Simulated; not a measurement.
## Molecular dynamics of C₂H₇FSi₂

input.yaml

```yaml
crystal:
  periodic: [false, false, false]
  atoms:
    - { symbol: F, position_ang: [1.261219, 1.006566, 1.983796] }
    - { symbol: C, position_ang: [0.187108, 0.554109, 1.204857] }
    - { symbol: Si, position_ang: [0.195747, -1.238818, 0.509163] }
    - { symbol: C, position_ang: [-0.408895, -0.558763, -1.139925] }
    - { symbol: Si, position_ang: [-0.035371, 1.203972, -0.591492] }
    - { symbol: H, position_ang: [-0.758489, 0.71798, 1.767613] }
    - { symbol: H, position_ang: [1.527693, -1.793551, 0.420198] }
    - { symbol: H, position_ang: [-0.670901, -2.191822, 1.169299] }
    - { symbol: H, position_ang: [0.138794, -0.903025, -2.019091] }
    - { symbol: H, position_ang: [-1.472243, -0.737532, -1.313196] }
    - { symbol: H, position_ang: [1.196667, 1.706463, -1.156649] }
    - { symbol: H, position_ang: [-1.084331, 2.179221, -0.800372] }
basis:
  gaussian: { orbitals: STO-3G }
hamiltonian:
  xc: pbe0
md:
  timestep: 4.0
  n_steps: 40
  ensemble: nvt_langevin
  temperature: 500.0
  initial_velocities: maxwell_boltzmann
  seed: 728938
  friction: 0.001
scf:
  lower_state_search: "off"
```

Launched with:

```bash
$ dft run input.yaml --threads 1 --pin off --max-ram 2048MiB --backend cpu --events-out ev --progress --plain --runs-dir out
```

It starts from a relaxed structure.

Output, in part (step lines, the closing report, with atoms numbered from 0):

```
md step     0: t =     0.00 fs  T =   458.3 K  F+E_penalty+E_count = -20401.84564648 eV  E_kin = 0.710930 eV  (12 SCF iters)
md step     1: t =     4.00 fs  T =  1974.8 K  F+E_penalty+E_count = -20399.95853793 eV  E_kin = 3.063134 eV  (18 SCF iters)
md step     2: t =     8.00 fs  T =  7459.8 K  F+E_penalty+E_count = -20388.12647789 eV  E_kin = 11.570982 eV  (26 SCF iters)
md step     3: t =    12.00 fs  T = 13982.6 K  F+E_penalty+E_count = -20379.72469264 eV  E_kin = 21.688633 eV  (54 SCF iters)
md step     4: t =    16.00 fs  T = 31990.3 K  F+E_penalty+E_count = -20374.51084371 eV  E_kin = 49.620730 eV  (101 SCF iters)
md step     5: t =    20.00 fs  T = 94594.6 K  F+E_penalty+E_count = -20355.66037656 eV  E_kin = 146.727534 eV  (47 SCF iters)
md step     6: t =    24.00 fs  T = 319343.0 K  F+E_penalty+E_count = -20360.45152808 eV  E_kin = 495.339248 eV  (119 SCF iters)
md step     7: t =    28.00 fs  T = 316889.4 K  F+E_penalty+E_count = -20358.64307711 eV  E_kin = 491.533432 eV  (74 SCF iters)
md step     8: t =    32.00 fs  T = 313390.6 K  F+E_penalty+E_count = -20358.01946751 eV  E_kin = 486.106380 eV  (280 SCF iters)
md step     9: t =    36.00 fs  T = 310810.2 K  F+E_penalty+E_count = -20356.73401564 eV  E_kin = 482.103898 eV  (75 SCF iters)
md step    10: t =    40.00 fs  T = 308883.8 K  F+E_penalty+E_count = -20357.30432828 eV  E_kin = 479.115837 eV  (75 SCF iters)
md step    11: t =    44.00 fs  T = 435219.3 K  F+E_penalty+E_count = -20331.69630529 eV  E_kin = 675.077386 eV  (70 SCF iters)
md step    12: t =    48.00 fs  T = 893118.4 K  F+E_penalty+E_count = -20349.68153109 eV  E_kin = 1385.333827 eV  (157 SCF iters)
md step    13: t =    52.00 fs  T = 885544.1 K  F+E_penalty+E_count = -20349.26354199 eV  E_kin = 1373.585221 eV  (118 SCF iters)
md step    14: t =    56.00 fs  T = 878533.3 K  F+E_penalty+E_count = -20352.35621443 eV  E_kin = 1362.710615 eV  (272 SCF iters)
md step    15: t =    60.00 fs  T = 872459.9 K  F+E_penalty+E_count = -20352.37304311 eV  E_kin = 1353.290013 eV  (114 SCF iters)
md step    16: t =    64.00 fs  T = 867745.8 K  F+E_penalty+E_count = -20351.48409174 eV  E_kin = 1345.977866 eV  (106 SCF iters)
md step    17: t =    68.00 fs  T = 858837.0 K  F+E_penalty+E_count = -20341.56637327 eV  E_kin = 1332.159223 eV  (101 SCF iters)
md step    18: t =    72.00 fs  T = 862811.0 K  F+E_penalty+E_count = -20338.38764271 eV  E_kin = 1338.323423 eV  (150 SCF iters)
md step    19: t =    76.00 fs  T = 859348.8 K  F+E_penalty+E_count = -20338.03738737 eV  E_kin = 1332.953042 eV  (135 SCF iters)
md step    20: t =    80.00 fs  T = 851143.2 K  F+E_penalty+E_count = -20335.67190585 eV  E_kin = 1320.225170 eV  (156 SCF iters)
md step    21: t =    84.00 fs  T = 845549.9 K  F+E_penalty+E_count = -20338.19700917 eV  E_kin = 1311.549290 eV  (113 SCF iters)
md step    22: t =    88.00 fs  T = 1073747.2 K  F+E_penalty+E_count = -20317.67314196 eV  E_kin = 1665.510799 eV  (494 SCF iters)
md step    23: t =    92.00 fs  T = 1741976.7 K  F+E_penalty+E_count = -20331.39864029 eV  E_kin = 2702.014915 eV  (544 SCF iters)
md step    24: t =    96.00 fs  T = 1728386.4 K  F+E_penalty+E_count = -20333.47796844 eV  E_kin = 2680.934723 eV  (273 SCF iters)
md step    25: t =   100.00 fs  T = 1716279.8 K  F+E_penalty+E_count = -20332.25609541 eV  E_kin = 2662.155876 eV  (365 SCF iters)
md step    26: t =   104.00 fs  T = 1700625.6 K  F+E_penalty+E_count = -20328.83975338 eV  E_kin = 2637.874330 eV  (782 SCF iters)
md step    27: t =   108.00 fs  T = 1685581.3 K  F+E_penalty+E_count = -20327.04623181 eV  E_kin = 2614.538816 eV  (378 SCF iters)
md step    28: t =   112.00 fs  T = 1671507.2 K  F+E_penalty+E_count = -20325.84435369 eV  E_kin = 2592.708296 eV  (683 SCF iters)
md step    29: t =   116.00 fs  T = 1658390.4 K  F+E_penalty+E_count = -20324.90168588 eV  E_kin = 2572.362448 eV  (578 SCF iters)
md step    30: t =   120.00 fs  T = 1644558.7 K  F+E_penalty+E_count = -20324.30736787 eV  E_kin = 2550.907933 eV  (826 SCF iters)
md step    31: t =   124.00 fs  T = 1631219.3 K  F+E_penalty+E_count = -20324.05668944 eV  E_kin = 2530.216807 eV  (418 SCF iters)
md step    32: t =   128.00 fs  T = 1617849.7 K  F+E_penalty+E_count = -20324.12042429 eV  E_kin = 2509.478959 eV  (654 SCF iters)
md step    33: t =   132.00 fs  T = 1605017.6 K  F+E_penalty+E_count = -20324.50202066 eV  E_kin = 2489.574885 eV  (655 SCF iters)
md step    34: t =   136.00 fs  T = 1592260.4 K  F+E_penalty+E_count = -20325.23328312 eV  E_kin = 2469.786922 eV  (400 SCF iters)
md step    35: t =   140.00 fs  T = 1580231.5 K  F+E_penalty+E_count = -20326.27917869 eV  E_kin = 2451.128678 eV  (417 SCF iters)
md step    36: t =   144.00 fs  T = 1568705.9 K  F+E_penalty+E_count = -20327.37101083 eV  E_kin = 2433.251022 eV  (663 SCF iters)
md step    37: t =   148.00 fs  T = 1558315.5 K  F+E_penalty+E_count = -20327.83658764 eV  E_kin = 2417.134266 eV  (637 SCF iters)
md step    38: t =   152.00 fs  T = 1544633.3 K  F+E_penalty+E_count = -20328.07491075 eV  E_kin = 2395.911516 eV  (546 SCF iters)
md step    39: t =   156.00 fs  T = 1532653.9 K  F+E_penalty+E_count = -20328.31592655 eV  E_kin = 2377.330123 eV  (455 SCF iters)
md step    40: t =   160.00 fs  T = 1520626.8 K  F+E_penalty+E_count = -20328.20753064 eV  E_kin = 2358.674674 eV  (350 SCF iters)
Total energy: -20328.20759256 eV, -747.0478500727 hartree
Atom 0 at     4.780284     3.069519    -2.902373 Å, force    -0.002177     0.000007     0.002028 eV/Å
Atom 1 at   -22.049946     8.111816    27.616229 Å, force    -0.000909     0.000144     0.000283 eV/Å
Atom 2 at    -8.282275     3.694052    11.085853 Å, force     0.002419    -0.002362    -0.006026 eV/Å
Atom 3 at    -7.984818    -0.245192     4.107621 Å, force    -1.577213     0.857997    -4.002198 eV/Å
Atom 4 at    -8.589766     0.083069     2.569002 Å, force     1.577021    -0.855855     4.005680 eV/Å
Atom 5 at   -37.731952     9.621922    24.074640 Å, force     0.001086    -0.000353    -0.000054 eV/Å
Atom 6 at   351.330714  -130.901130  -255.898948 Å, force    -0.000109     0.000011     0.000059 eV/Å
Atom 7 at   -41.366354   -55.842241    46.076507 Å, force     0.000044     0.000255    -0.000115 eV/Å
Atom 8 at    30.592043   -15.036394   -38.673206 Å, force    -0.000289     0.000163     0.000379 eV/Å
Atom 9 at   -90.656234   -26.678905   -60.565184 Å, force     0.000026     0.000006     0.000018 eV/Å
Atom 10 at   302.881892   102.542902  -191.330144 Å, force    -0.000008    -0.000004     0.000004 eV/Å
Atom 11 at   251.258270  -120.716818  -201.027792 Å, force     0.000108    -0.000009    -0.000058 eV/Å
Dipole moment:   -38.093370    12.007160    35.343074 e Å
```

All steps were run. The temperature shot up to 1.7e+06 K, far beyond the bath's, so the integration failed: the time step of 4 fs is too long for the fastest motions that this run met, and the later frames carry no physical meaning.

Parted: F1–C2 1.40 → 40.95 Å, C2–Si3 1.92 → 21.96 Å, C2–Si5 1.92 → 29.55 Å, C2–H6 1.11 → 16.15 Å, Si3–C4 1.88 → 8.02 Å, Si3–Si5 2.69 → 9.26 Å. It ends as C + CSi + F + H + H + H + H + H + H + H + Si. Pairs count as bonded within 1.25 times the sum of covalent radii (0.12 Å more for H–H).

Last frame:

```xyz
12
Properties=species:S:1:pos:R:3
F 4.780 3.070 -2.902
C -22.050 8.112 27.616
Si -8.282 3.694 11.086
C -7.985 -0.245 4.108
Si -8.590 0.083 2.569
H -37.732 9.622 24.075
H 351.331 -130.901 -255.899
H -41.366 -55.842 46.077
H 30.592 -15.036 -38.673
H -90.656 -26.679 -60.565
H 302.882 102.543 -191.330
H 251.258 -120.717 -201.028
```

Time of the run: 4.2 min on 1 thread of Intel(R) Xeon(R) Platinum 8488C (Sapphire Rapids) (shared host), peak memory 0.13 GiB.
